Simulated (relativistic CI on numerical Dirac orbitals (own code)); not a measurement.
**Radial parameters of Rn XX**

Computed by Dirac-Coulomb-Breit CI, orbitals from a KLI potential per configuration, model QED (radiative potential, 1s self-energy scaled to tabulated hydrogen-like ionisation energies), unscaled Slater integrals (own radial code, finite nucleus).

Slater integrals F^k, G^k are unscaled and averaged over j, outside the closed core [Kr] 4d10; ζ comes from projecting the Hamiltonian with its Breit term on Σ l·s of the shell.

- 4f¹⁴5s²5p⁵: ζ(5p) = 214580 cm⁻¹; <r>(5p) = 0.792, <r^2>(5p) = 0.7006 (bohr units).
- 4f¹⁴5s²5p⁴5d: F^2(5p,5p) = 134200, ζ(5p) = 215400, F^2(5p,5d) = 123970, G^1(5p,5d) = 153810, G^3(5p,5d) = 98188, ζ(5d) = 22043 cm⁻¹; <r>(5p) = 0.7912, <r^2>(5p) = 0.6993, <r>(5d) = 0.8833, <r^2>(5d) = 0.8748 (bohr units).
- 4f¹⁴5s5p⁵5d: G^1(5s,5p) = 173350, ζ(5p) = 214590, G^2(5s,5d) = 112850, F^2(5p,5d) = 124020, G^1(5p,5d) = 153880, G^3(5p,5d) = 98228, ζ(5d) = 22024 cm⁻¹; <r>(5s) = 0.7262, <r^2>(5s) = 0.5874, <r>(5p) = 0.7908, <r^2>(5p) = 0.6986, <r>(5d) = 0.8828, <r^2>(5d) = 0.8739 (bohr units).

In this model ζ of a weakly bound d, f or g electron outside closed shells comes out too small, for d by up to a factor of two or three and at times with the wrong sign; that of an outer p electron is too small as well.

Averages of the first 10 configurations, taken without configuration mixing, which lowers the lowest level and can move excited configurations by several eV; other configurations of the list can lie among them:

| Configuration | Parity | States | Average energy above the lowest level (eV) |
| --- | --- | --- | --- |
| 4f¹⁴5s²5p⁵ | odd | 6 | 14.2 |
| 4f¹⁴5s5p⁶ | even | 2 | 101.6 |
| 4f¹⁴5s²5p⁴5d | even | 150 | 115.3 |
| 4f¹⁴5s5p⁵5d | odd | 120 | 200.2 |
| 4f¹⁴5s²5p⁴5f | odd | 210 | 219.2 |
| 4f¹³5s²5p⁶ | odd | 14 | 142.4 |
| 4f¹⁴5s5p⁵5f | even | 168 | 304.7 |
| 4f¹⁴5s²5p⁴5g | even | 270 | 300.6 |
| 4f¹⁴5s²5p⁴6s | even | 30 | 205.4 |
| 4f¹⁴5p⁶5d | even | 10 | 291.3 |

Timing: the run behind this took 2.5 s of wall time on one thread of Intel Xeon Platinum 8375C (Ice Lake). The host was shared, so the time is rough.
